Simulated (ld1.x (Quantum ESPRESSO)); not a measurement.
## Pseudopotential generation for dysprosium: ultrasoft, LDA (PZ), scalar-relativistic.

The input file (ld1.x (Quantum ESPRESSO) 7.5):

```
&input
   title='Dy', zed=66., rel=1, dft='PZ', iswitch=3,
   config='[Xe] 4f10 5d0 6s1 6p0',
   nld=4, rlderiv=3.10, eminld=-6.0, emaxld=5.0, deld=0.02
 /
 &inputp
   pseudotype=3, tm=.true., lloc=-2, rcloc=1.95,
   nlcc=.false.,
   which_augfun='PSQ', rmatch_augfun_nc=.true.,
   file_pseudopw='Dy.UPF', file_wfcaegen='ae.wfc', file_wfcncgen='nc.wfc', file_beta='beta', file_chi='chi', file_wfcusgen='us.wfc'
 /
8
5S  1  0   2.00   0.00  1.75  1.95  0.0
6S  2  0   1.00   0.00  1.75  1.95  0.0
5P  2  1   6.00   0.00  2.45  2.85  0.0
6P  3  1   0.00   0.00  2.45  2.85  0.0
5D  3  2   0.00   0.00  0.65  0.80  0.0
5D  3  2   0.00   2.30  0.65  0.80  0.0
4F  4  3  10.00   0.00  1.10  1.45  0.0
4F  4  3   0.00   3.15  1.10  1.45  0.0
 &test
   configts(1)='4f10 5s2 5p6 5d0 6s1 6p0'
 /
```

Command:

```bash
ld1.x < Dy.in > Dy.out
```

Resulting log (shortened: banner, matrices, multipoles, cross overlaps and the repeated all-electron block are left out):

```
Program LD1 v.7.5
     --------------------------- All-electron run ----------------------------

     Dy
     scalar relativistic calculation

     atomic number is 66.00
     dft =PZ   lsd =0 sic =0 latt =0  beta=0.20 tr2=1.0E-14
     Exchange-correlation= PZ
                           (   1   1   0   0   0   0   0)
     mesh =1265 r(mesh) = 100.51885 a.u. xmin = -7.00 dx = 0.01250
     1 Ry =  13.60569312 eV, c = 137.03599908

     n l     nl                  e(Ry)          e(Ha)          e(eV)
     1 0     1S 1( 2.00)     -3940.9932     -1970.4966    -53619.9441
     2 0     2S 1( 2.00)      -656.7472      -328.3736     -8935.5007
     2 1     2P 1( 6.00)      -583.0106      -291.5053     -7932.2629
     3 0     3S 1( 2.00)      -146.5146       -73.2573     -1993.4328
     3 1     3P 1( 6.00)      -123.8807       -61.9403     -1685.4822
     4 0     4S 1( 2.00)       -29.3199       -14.6600      -398.9179
     4 1     4P 1( 6.00)       -21.8651       -10.9325      -297.4897
     3 2     3D 1(10.00)       -94.7202       -47.3601     -1288.7335
     5 0     5S 1( 2.00)        -4.0896        -2.0448       -55.6425
     5 1     5P 1( 6.00)        -2.3542        -1.1771       -32.0310
     4 2     4D 1(10.00)       -11.7136        -5.8568      -159.3721
     4 3     4F 1(10.00)        -0.7227        -0.3614        -9.8332
     5 2     5D 1( 0.00)        -0.5242        -0.2621        -7.1318
     6 0     6S 1( 1.00)        -0.6702        -0.3351        -9.1186
     6 1     6P 1( 0.00)        -0.4093        -0.2047        -5.5692

     final scf error:  6.5E-15 reached in  37 iterations

     Etot =  -24298.240436 Ry,  -12149.120218 Ha, -330594.402804 eV

     Ekin =   26210.735199 Ry,   13105.367600 Ha,  356615.219646 eV
     Encl =  -59449.871570 Ry,  -29724.935785 Ha, -808856.708782 eV
     Eh   =    9450.765487 Ry,    4725.382744 Ha,  128584.214997 eV
     Exc  =    -509.869553 Ry,    -254.934776 Ha,   -6937.128666 eV

     normalization and overlap integrals

     s(1S/1S) =  1.000000  <r> =   0.0211  <r2> =    0.0006  r(max) =   0.0134
     s(2S/2S) =  1.000000  <r> =   0.0898  <r2> =    0.0095  r(max) =   0.0760
     s(2P/2P) =  1.000000  <r> =   0.0795  <r2> =    0.0077  r(max) =   0.0614
     s(3S/3S) =  1.000000  <r> =   0.2348  <r2> =    0.0630  r(max) =   0.2145
     s(3P/3P) =  1.000000  <r> =   0.2336  <r2> =    0.0632  r(max) =   0.2118
     s(4S/4S) =  1.000000  <r> =   0.5302  <r2> =    0.3175  r(max) =   0.4955
     s(4P/4P) =  1.000000  <r> =   0.5620  <r2> =    0.3595  r(max) =   0.5145
     s(3D/3D) =  1.000000  <r> =   0.2122  <r2> =    0.0529  r(max) =   0.1734
     s(5S/5S) =  1.000000  <r> =   1.3001  <r2> =    1.9053  r(max) =   1.1593
     s(5P/5P) =  1.000000  <r> =   1.5441  <r2> =    2.7187  r(max) =   1.3302
     s(4D/4D) =  1.000000  <r> =   0.6101  <r2> =    0.4324  r(max) =   0.5341
     s(4F/4F) =  1.000000  <r> =   0.8744  <r2> =    1.0566  r(max) =   0.5408
     s(5D/5D) =  1.000000  <r> =   2.7761  <r2> =    9.2956  r(max) =   2.0347
     s(6S/6S) =  1.000000  <r> =   3.6686  <r2> =   15.1374  r(max) =   3.1910
     s(6P/6P) =  1.000000  <r> =   4.7263  <r2> =   25.1387  r(max) =   4.1489

     ------------------------ End of All-electron run ------------------------

     --------------------- Generating US pseudopotential ---------------------

      Generating local potential from pseudized AE potential:
      Matching radius rcloc =   1.9500
      Enforcing V''(0)=0 (lloc=-2)

      Local pseudo, rcloc= 1.935 Estimated cut-off energy=     8.50 Ry
      Wfc-us  5S rcutus= 1.935  Estimated cut-off energy=    14.38 Ry
      Wfc-us  6S rcutus= 1.935  Estimated cut-off energy=    28.37 Ry
      Wfc-us  5P rcutus= 2.816  Estimated cut-off energy=    11.00 Ry
      Wfc-us  6P rcutus= 2.816  Estimated cut-off energy=    20.77 Ry
      Wfc-us  5D rcutus= 0.807  Estimated cut-off energy=   282.29 Ry
      Wfc-us  5D rcutus= 0.807  Estimated cut-off energy=   300.27 Ry
      Wfc-us  4F rcutus= 1.434  Estimated cut-off energy=    77.42 Ry
      Wfc-us  4F rcutus= 1.434  Estimated cut-off energy=    67.94 Ry

     Q pseudized with Bessel functions
     Expected ecutrho=    1110.3550 due to l1=  2   l2=  3

     ------------------- End of pseudopotential generation -------------------

     Computing logarithmic derivative in   3.09292

       Warning: n=3, l=2 expected 0 nodes, found 1
       Setting wfc to zero for this iteration
       (This warning will only be printed once per wavefunction)

       Zero norm: self consistency problem; state:  4 (l=  2, j=0.0)
     Computing logarithmic derivative in   3.09292
     Computing the partial wave expansion
     R is outside the sphere for l=    0 j= 0.00
     R is outside the sphere for l=    0 j= 0.00
     R is outside the sphere for l=    1 j= 0.00
     R is outside the sphere for l=    1 j= 0.00
     R is outside the sphere for l=    2 j= 0.00
     R is outside the sphere for l=    2 j= 0.00
     R is outside the sphere for l=    3 j= 0.00
     R is outside the sphere for l=    3 j= 0.00

     ---------------------- Testing the pseudopotential ----------------------

     Dy
     scalar relativistic calculation

     atomic number is 66.00   valence charge is 20.00
     dft =PZ   lsd =0 sic =0 latt =0  beta=0.20 tr2=1.0E-14
     mesh =1265 r(mesh) = 100.51885 xmin = -7.00 dx = 0.01250

     n l     nl             e AE (Ry)        e PS (Ry)    De AE-PS (Ry)
     4 3     4F   1(10.00)       -0.72273       -0.72269       -0.00004
     1 0     5S   1( 2.00)       -4.08965       -4.08962       -0.00003
     2 1     5P   1( 6.00)       -2.35424       -2.35421       -0.00002
     3 2     5D   1( 0.00)       -0.52417       -0.52417        0.00000
     2 0     6S   1( 1.00)       -0.67020       -0.67019       -0.00001
     3 1     6P   1( 0.00)       -0.40933       -0.40933       -0.00000

     eps = 1.8E-16  iter =  6

     Etot =  -24298.240436 Ry,  -12149.120218 Ha, -330594.402804 eV
     Etotps =  -299.283181 Ry,    -149.641591 Ha,   -4071.955122 eV

     Ekin =      62.460196 Ry,      31.230098 Ha,     849.814255 eV
     Encl =    -615.042861 Ry,    -307.521430 Ha,   -8368.084420 eV
     Ehrt =     278.293548 Ry,     139.146774 Ha,    3786.376618 eV
     Ecxc =     -29.264897 Ry,     -14.632449 Ha,    -398.169208 eV
     Epseu=       4.270832 Ry,       2.135416 Ha,      58.107633 eV

     ---------------------- End of pseudopotential test ----------------------
```

Note: ghost state, extra bound levels that the all-electron valence spectrum of the same l lacks: d at -43.7 eV (p not tested). A true bound ghost makes a file unfit for plane-wave use. Its overlap operator is not positive definite in a basis up to 400 Ry (lowest eigenvalue p -23.01), so the file is unfit for use: the generalised eigenproblem breaks down once the basis is large enough, and its test numbers describe a broken file.

Generation and configuration tests took about 2.7 s on one core of a shared server CPU.

Transferability test of the new file with ld1.x, input:

```
&input
   title='Dy', zed=66., rel=1, dft='PZ', iswitch=2,
   config='[Xe] 4f10 5d0 6s1 6p0'
 /
 &test
   file_pseudo='Dy.UPF', nconf=10,
   configts(1)='4f10 5s2 5p6 5d0 6s1 6p0',
   configts(2)='4f10 5s2 5p6 5d0 6s2 6p0',
   configts(3)='4f10 5s2 5p6 5d0 6s0 6p0',
   configts(4)='4f9 5s2 5p6 5d0 6s0 6p0',
   configts(5)='4f9 5s2 5p6 5d1 6s1 6p0',
   configts(6)='4f8 5s2 5p6 5d0 6s0 6p0',
   configts(7)='4f9 5s2 5p6 5d1 6s2 6p0',
   configts(8)='4f10 5s2 5p6 5d1 6s1 6p0',
   configts(9)='4f10 5s2 5p6 5d0 6s1 6p0', lsdts(9)=1,
   configts(10)='4f10 5s2 5p6 5d0 6s2 6p0', lsdts(10)=1
 /
```

```bash
ld1.x < Dy.test.in > Dy.test.out
```

Pseudopotential blocks of its output, shortened (energy terms left out; the distinct warnings before each block abridged to one line each):

```
     Warning: n=3, l=2 expected 0 nodes, found 1
     ---------------------- Testing the pseudopotential ----------------------

     n l     nl             e AE (Ry)        e PS (Ry)    De AE-PS (Ry)
     4 3     4F   1(10.00)       -0.72273       -0.72269       -0.00004
     1 0     5S   1( 2.00)       -4.08965       -4.08962       -0.00003
     2 1     5P   1( 6.00)       -2.35424       -2.35421       -0.00002
     3 2     5D   1( 0.00)       -0.52417       -0.52417        0.00000
     2 0     6S   1( 1.00)       -0.67020       -0.67019       -0.00001
     3 1     6P   1( 0.00)       -0.40933       -0.40933       -0.00000

     eps = 1.8E-16  iter =  6

     Etot =  -24298.240436 Ry,  -12149.120218 Ha, -330594.402804 eV
     Etotps =  -299.283181 Ry,    -149.641591 Ha,   -4071.955121 eV

     ---------------------- End of pseudopotential test ----------------------

          ---------------------- Testing the pseudopotential ----------------------

     n l     nl             e AE (Ry)        e PS (Ry)    De AE-PS (Ry)
     4 3     4F   1(10.00)       -0.24390       -0.24144       -0.00246
     1 0     5S   1( 2.00)       -3.60580       -3.60405       -0.00175
     2 1     5P   1( 6.00)       -1.87209       -1.87112       -0.00098
     3 2     5D   1( 0.00)       -0.09828       -0.09828        0.00000
     2 0     6S   1( 2.00)       -0.28669       -0.28667       -0.00002
     3 1     6P   1( 0.00)       -0.08889       -0.09796        0.00907  !

     eps = 6.1E-16  iter = 13

     Etot =  -24298.714658 Ry,  -12149.357329 Ha, -330600.854915 eV
     Etotps =  -299.757540 Ry,    -149.878770 Ha,   -4078.409095 eV
     dEtot_ae =      -0.474221 Ry
     dEtot_ps =      -0.474358 Ry,   Delta E=       0.000137 Ry

     ---------------------- End of pseudopotential test ----------------------

          ---------------------- Testing the pseudopotential ----------------------

     n l     nl             e AE (Ry)        e PS (Ry)    De AE-PS (Ry)
     4 3     4F   1(10.00)       -1.27762       -1.28520        0.00758  !
     1 0     5S   1( 2.00)       -4.65154       -4.65673        0.00519  !
     2 1     5P   1( 6.00)       -2.91170       -2.91544        0.00374
     3 2     5D   1( 0.00)       -1.00963       -1.00963        0.00000
     2 0     6S   1( 0.00)       -1.06745       -1.06845        0.00101
     3 1     6P   1( 0.00)       -0.73434       -0.76793        0.03358  !

     eps = 8.3E-15  iter = 17

     Etot =  -24297.367544 Ry,  -12148.683772 Ha, -330582.526503 eV
     Etotps =  -298.409644 Ry,    -149.204822 Ha,   -4060.070041 eV
     dEtot_ae =       0.872892 Ry
     dEtot_ps =       0.873537 Ry,   Delta E=      -0.000645 Ry

     ---------------------- End of pseudopotential test ----------------------

          Warning: n=2, l=1 expected 0 nodes, found 1
     Warning: n=3, l=1 expected 1 nodes, found 2
     Warning: n=4, l=3 expected 0 nodes, found 1
     ---------------------- Testing the pseudopotential ----------------------

     n l     nl             e AE (Ry)        e PS (Ry)    De AE-PS (Ry)
     4 3     4F   1( 9.00)       -2.57441       -2.67044        0.09603  !
     1 0     5S   1( 2.00)       -5.77505       -5.84266        0.06762  !
     2 1     5P   1( 6.00)       -3.95944       -4.02831        0.06887  !
     3 2     5D   1( 0.00)       -1.84249       -1.84249        0.00000
     2 0     6S   1( 0.00)       -1.69733       -1.72606        0.02873  !
     3 1     6P   1( 0.00)       -1.26987       -1.65083        0.38096  !

     eps = 6.5E-16  iter = 11

     Etot =  -24295.457666 Ry,  -12147.728833 Ha, -330556.541288 eV
     Etotps =  -296.454747 Ry,    -148.227374 Ha,   -4033.472316 eV
     dEtot_ae =       2.782770 Ry
     dEtot_ps =       2.828434 Ry,   Delta E=      -0.045664 Ry

     ---------------------- End of pseudopotential test ----------------------

          BEWARE! Errors in PS-KS equations
     Warning: n=1, l=0 expected 0 nodes, found 1
     ---------------------- Testing the pseudopotential ----------------------

     n l     nl             e AE (Ry)        e PS (Ry)    De AE-PS (Ry)
     4 3     4F   1( 9.00)       -1.17116       -2.28180        1.11064  !
     1 0     5S   1( 2.00)       -4.37389       -5.46204        1.08815  !
     2 1     5P   1( 6.00)       -2.58373       -3.65133        1.06760  !
     3 2     5D   1( 1.00)       -0.62680       -0.62680        0.00000
     2 0     6S   1( 1.00)       -0.72122       -0.64687       -0.07435  !
     3 1     6P   1( 0.00)       -0.43884       -0.43884        0.00000

     eps = 9.6E-15  iter = 40

     Etot =  -24297.872245 Ry,  -12148.936123 Ha, -330589.393312 eV
     Etotps =  -297.836420 Ry,    -148.918210 Ha,   -4052.270928 eV
     dEtot_ae =       0.368191 Ry
     dEtot_ps =       1.446762 Ry,   Delta E=      -1.078571 Ry

     ---------------------- End of pseudopotential test ----------------------

          ---------------------- Testing the pseudopotential ----------------------

     n l     nl             e AE (Ry)        e PS (Ry)    De AE-PS (Ry)
     4 3     4F   1( 8.00)       -4.07066       -4.29178        0.22112  !
     1 0     5S   1( 2.00)       -7.01747       -7.16425        0.14679  !
     2 1     5P   1( 6.00)       -5.11555       -5.25258        0.13703  !
     3 2     5D   1( 0.00)       -2.79442       -2.79442        0.00000
     2 0     6S   1( 0.00)       -2.40780       -2.51984        0.11204  !
     3 1     6P   1( 0.00)       -1.89317       -1.89317        0.00000

     eps = 5.4E-15  iter = 11

     Etot =  -24292.146882 Ry,  -12146.073441 Ha, -330511.495780 eV
     Etotps =  -292.990252 Ry,    -146.495126 Ha,   -3986.335461 eV
     dEtot_ae =       6.093554 Ry
     dEtot_ps =       6.292929 Ry,   Delta E=      -0.199375 Ry

     ---------------------- End of pseudopotential test ----------------------

          BEWARE! Errors in PS-KS equations
     ---------------------- Testing the pseudopotential ----------------------

     n l     nl             e AE (Ry)        e PS (Ry)    De AE-PS (Ry)
     4 3     4F   1( 9.00)       -0.68981       -1.94100        1.25119  !
     1 0     5S   1( 2.00)       -3.89210       -5.12608        1.23398  !
     2 1     5P   1( 6.00)       -2.10316       -3.31789        1.21474  !
     3 2     5D   1( 1.00)       -0.18215       -0.18215        0.00000
     2 0     6S   1( 2.00)       -0.32445       -0.41325        0.08880  !
     3 1     6P   1( 0.00)       -0.10230       -0.10230        0.00000

     eps = 9.6E-15  iter = 43

     Etot =  -24298.390671 Ry,  -12149.195336 Ha, -330596.446853 eV
     Etotps =  -297.921203 Ry,    -148.960601 Ha,   -4053.424458 eV
     dEtot_ae =      -0.150235 Ry
     dEtot_ps =       1.361979 Ry,   Delta E=      -1.512213 Ry

     ---------------------- End of pseudopotential test ----------------------
```

The test run then stopped with an error in chargeps: “negative rho”.
